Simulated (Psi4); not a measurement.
CH$_{7}$GaO$_{4}$ (SMILES CO.[OH][Ga]([OH])[OH]), singlet, at a GFN2-xTB geometry (such geometries of metal compounds can be far from the true shape).

Input for Psi4:
```
memory 2 GB

molecule {
0 1
Ga    0.34906279    0.42007250   -0.13714982
O     1.45601195   -0.46896211   -1.17725172
H     2.39070478   -0.29801871   -1.09917181
O     0.83028602    0.69355511    1.52596396
H     0.42230833    1.43557801    1.96582391
O    -0.84361945    1.52217862   -0.79225058
H    -1.00432211    1.47583861   -1.73143271
C    -1.85931286   -1.79266828    0.88122265
O    -0.80375765   -1.38908824    0.02515591
H    -2.43536830   -2.59447786    0.41098134
H    -2.49628214   -0.92112137    1.02275899
H    -1.48341742   -2.12187808    1.85217915
H    -0.17005963   -2.10362532   -0.10977086
}

set {
  basis def2-sv(p)
}

energy('cam-b3lyp')
print_variables()
```

**Question.** What does this run give for the nuclear repulsion energy, dipole moment?

**Answer.** 
The nuclear repulsion energy is 525.6850 Eh and the dipole moment is 3.11 D.
